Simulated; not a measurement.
Program: an electronic-structure code.

Input file:

```yaml
crystal:
  periodic: [false, false, false]
  atoms:
    - { symbol: Si, position_ang: [0.262129, 0.079096, -0.044735] }
    - { symbol: H, position_ang: [0.487057, 0.026744, 1.414698] }
    - { symbol: F, position_ang: [1.74216, -0.016993, -0.709242] }
    - { symbol: H, position_ang: [-0.36696, 1.278856, -0.624758] }
    - { symbol: F, position_ang: [-0.480475, -1.277081, -0.565016] }
    - { symbol: O, position_ang: [-2.191534, 0.09724, 0.961075] }
    - { symbol: H, position_ang: [-2.43957, -0.646942, 0.391576] }
    - { symbol: H, position_ang: [-2.213608, -0.276618, 1.853601] }
basis:
  gaussian: { orbitals: def2-SVP }
hamiltonian:
  xc: b3lyp
  dispersion: d4
neb:
  order_check: false
  images: 7
  f_tol: 0.05
  max_iterations: 6
  final_atoms:
    - { symbol: Si, position_ang: [-0.22553916, -0.0502839, -0.8065691] }
    - { symbol: H, position_ang: [-1.28340026, 0.64612262, 3.46284113] }
    - { symbol: F, position_ang: [1.19122507, -0.79094457, -0.58787137] }
    - { symbol: H, position_ang: [-0.05499983, 1.40472318, -0.81659061] }
    - { symbol: F, position_ang: [-0.76016884, -0.56872076, -2.23816319] }
    - { symbol: O, position_ang: [-1.2782985, -0.44855168, 0.38332768] }
    - { symbol: H, position_ang: [-1.49513933, -1.37374669, 0.55241049] }
  initial_path: idpp
```

Command:

```bash
$ dft run input.yaml --threads 1 --pin off --max-ram 2048MiB --backend cpu --events-out ev --progress --plain --runs-dir out
```

Problem. Does this input run?

Solution. The program refused the input.

```
Error: invalid value for `neb.final_atoms`: lists 7 atoms but crystal.atoms has 8 — the final endpoint must contain the same atoms in the same order
```

Cost: the B3LYP-D4/def2-SVP path search behind this (8 atoms in its input) lasted 0.03 s of wall time on one thread of Arm Neoverse V1. The host was shared, so the time is rough. The program was a development build.
